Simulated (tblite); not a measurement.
C₆H₉O (doublet state).
Numbering: `[CH3:1][O:2][C:3]=[C:4]1[CH2:5][CH2:6][CH2:7]1` (hydrogens: H8, H9, H10 on C1; H11, H12 on C5; H13, H14 on C6; H15, H16 on C7)

Computed geometry: GFN2-xTB, gas phase. This method treats the open shell by occupation alone, without spin polarisation.

(1) What internal coordinates does the optimisation give?

## Answers

(1) 
```json
{"bond": "C1–O2", "length (Å)": "1.413"}
{"bond": "O2–C3", "length (Å)": "1.337"}
{"bond": "C3=C4", "length (Å)": "1.296"}
{"bond": "C4–C5", "length (Å)": "1.508"}
{"bond": "C5–C6", "length (Å)": "1.539"}
{"bond": "C6–C7", "length (Å)": "1.534"}
{"bond": "C4–C7", "length (Å)": "1.538"}
{"bond": "C1–H8, C1–H9, C1–H10", "length (Å)": "1.093"}
{"bond": "C5–H11, C5–H12", "length (Å)": "1.090"}
{"bond": "C6–H13, C6–H14", "length (Å)": "1.088"}
{"bond": "C7–H15, C7–H16", "length (Å)": "1.089"}
```

Bonds in one row agree within 0.01 Å and their mean is given. A selection of angles:
```json
{"angle": "O2–C1–H8", "degrees": "111.2"}
{"angle": "O2–C1–H10", "degrees": "106.4"}
{"angle": "H8–C1–H9", "degrees": "108.9"}
{"angle": "C1–O2–C3", "degrees": "115.8"}
{"angle": "O2–C3–C4", "degrees": "135.5"}
{"angle": "C3–C4–C5", "degrees": "133.2"}
{"angle": "C3–C4–C7", "degrees": "135.1"}
{"angle": "C5–C4–C7", "degrees": "91.7"}
{"angle": "C4–C5–C6", "degrees": "89.3"}
{"angle": "C4–C5–H11", "degrees": "114.4"}
{"angle": "C6–C5–H11", "degrees": "115.1"}
{"angle": "H11–C5–H12", "degrees": "108.6"}
{"angle": "C5–C6–C7", "degrees": "90.6"}
{"angle": "C5–C6–H13", "degrees": "114.3"}
{"angle": "C7–C6–H13", "degrees": "114.3"}
{"angle": "H13–C6–H14", "degrees": "108.9"}
{"angle": "C6–C7–H15", "degrees": "115.4"}
{"angle": "C4–C7–C6", "degrees": "88.4"}
{"angle": "C4–C7–H15", "degrees": "113.9"}
{"angle": "H15–C7–H16", "degrees": "109.2"}
```

Dihedral angles: C1–O2–C3–C4 -135° (anticlinal); O2–C3–C4–C5 -171° (antiperiplanar); C3–C4–C5–C6 180° (antiperiplanar); C4–C5–C6–C7 1° (synperiplanar); C5–C6–C7–C4 -1° (synperiplanar); C3–C4–C7–C6 180° (antiperiplanar). The mirror-image conformer, all signs reversed, is as good.

O2 (oxygen bonded to 2 C) is bent (angle 115.8°). The C–O distances run from 1.337 Å (O2–C3, drawn single) to 1.413 Å (C1–O2, drawn single), a spread of 0.076 Å. The 4-membered ring C4–C5–C6–C7 has internal angles of 88.4° to 91.7° (sum 360°, against 360° for a flat polygon); it is planar, 0.01 Å rms from its mean plane, widest ring torsion 1°. C4 (carbon bonded to 3 C) is planar (angles 135.1°, 133.2° and 91.7°, sum 360.0°, 0.01 Å off the plane of its three neighbours). The C–C distances run from 1.296 Å (C3=C4, drawn double) to 1.539 Å (C5–C6, drawn single), a spread of 0.243 Å.

Point group: C1 (no symmetry element, even within 0.4 Å). Its GFN2-xTB frequencies are all real (lowest 54 cm⁻¹).

Wall time of the runs with 16 atoms in the input: GFN2-xTB harmonic vibrations run, 0.34 s; GFN2-xTB geometry optimisation, 0.63 s. They ran on one thread of Arm Neoverse V2. Each time covers all that its run computed. The hosts were shared, so the times are rough.
